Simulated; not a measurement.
Cu(IH)F (C₃H₄CuFN₂). Charge 0, multiplicity 1. Geometry PBE0-D4/def2-SVP; atoms count from 1.

Cartesian coordinates in Å:
```
Cu -0.4256 1.1759 -2.2251
C -0.1149 0.3167 -0.5997
N -0.2951 -0.9873 -0.2825
C 0.0405 -1.2713 1.0232
C 0.4544 -0.0963 1.5648
N 0.3480 0.8403 0.5600
H -0.6413 -1.6607 -0.9531
H -0.0389 -2.2642 1.4560
H 0.8079 0.1401 2.5641
H 0.5833 1.8198 0.6511
F -0.7184 1.9870 -3.7586
```

(1) Estimate the Mulliken populations from the PBE0/def2-TZVP orbitals of the program.

(2) And the Mayer bond orders between heavy atoms (over 0.3)?

## Answers

(1) 
| atom | charge (e) | d electrons |
| --- | --- | --- |
| Cu1 | 0.26 | 9.79 |
| C2 | -0.04 | – |
| N3 | -0.18 | – |
| C4 | -0.08 | – |
| C5 | -0.08 | – |
| N6 | -0.18 | – |
| H7 | 0.26 | – |
| H8 | 0.17 | – |
| H9 | 0.17 | – |
| H10 | 0.26 | – |
| F11 | -0.54 | – |
Mulliken values depend strongly on the basis.

(2) Cu1–C2 0.87 (1.86 Å); Cu1–F11 0.80 (1.76 Å); C2–N3 1.28 (1.35 Å); C2–N6 1.28 (1.35 Å); N3–C4 1.15 (1.38 Å); C4–C5 1.71 (1.36 Å); C5–N6 1.15 (1.38 Å).
